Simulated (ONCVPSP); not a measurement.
Pseudopotential generation for plutonium (Pu): ONCV, LDA (Perdew-Zunger), scalar-relativistic.

```json
{"Element": "plutonium", "Generator": "ONCVPSP 4.0.1", "Type": "optimised norm-conserving Vanderbilt (ONCV)", "Functional": "LDA (Perdew-Zunger)", "Relativity": "scalar-relativistic", "Frozen core": "[Rn]", "Valence charge": "8", "Reference configuration": "5f6 7s2", "Partial waves": "7s: rc 3.15 bohr, ncon 4, nbas 9, qcut 2 1/bohr, 2 projectors, debl 1 Ha; p scattering state at 0.47 Ha: rc 3.20 bohr, ncon 4, nbas 8, qcut 2.4 1/bohr, 1 projector; d scattering state at 0.33 Ha: rc 3.00 bohr, ncon 4, nbas 8, qcut 2.8 1/bohr, 1 projector; 5f: rc 1.40 bohr, ncon 4, nbas 8, qcut 10.5 1/bohr, 3 projectors, debl 0.4 Ha", "Local potential": "polynomial inside 1.00 bohr (lpopt 1, dvloc0 -1 Ha)", "Core correction": "Teter function fitted to the true core (icmod 2), fcfact 0.6"}
```

All-electron outer shells of the reference configuration (LDA (Perdew-Zunger), scalar-relativistic, ld1.x):

```csv
shell,level (eV),outermost node (bohr),outermost maximum (bohr)
7s,-4.04,1.69,3.43
5f,-2.13,0.42,0.99
```

Task: Is a potential produced?

Result: No. ONCVPSP 4.0.1 stopped with "ERROR pspot: first pseudo wave function has node, program will stop": the optimised pseudo-wave of the first projector has a node, so the radial equation cannot be inverted for a potential. It happened in the s channel.

The ONCVPSP run behind this lasted 0.65 s of wall time on one thread (processor not recorded).
